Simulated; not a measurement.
The same ligand exchange along the group B, Ga, In.

Isolated molecules relaxed with PBE0-D4/def2-TZVP; ΔE leaves out vibrations. CBS: MP2 limit from def2 TZ/QZ plus the TZ coupled-cluster correction, frozen cores. This one scheme is used for every species. Functionals use def2-TZVPP. def2 core potentials past Kr. For Ga, In outer-core shells are correlated without core-valence functions, which leaves a few kJ/mol of doubt a bond. Scalar relativity is left out up to krypton. Each species was taken in one conformer, which may not be the lowest.

```csv
reaction,CCSD(T)/CBS(def2) (kJ/mol)
`COB(F)F` + NH₃ → `COB(N)F` + H–F,37
`C[O][Ga]([F])[F]` + NH₃ → `C[O][Ga]([NH2])[F]` + H–F,?
`C[O][In]([F])[F]` + NH₃ → `C[O][In]([NH2])[F]` + H–F,26
```

(1) Fill in the missing values. (Best estimate.)

Largest T1 diagnostic: 0.017, for `C[O][In]([F])[F]`.

## Answers

(1) Computed: `C[O][Ga]([F])[F]` + NH₃ → `C[O][Ga]([NH2])[F]` + H–F: +25.1 kJ/mol.

Wall times of runs on species here: PBE0-D4/def2-TZVP vibrational analysis (6 runs), 1.2 s to 5.2 min each. They ran on 2 to 4 threads of AMD EPYC 7R13 (where recorded), plus one NVIDIA H100 GPU for one of the runs. Some shared hosts and GPUs; development build.
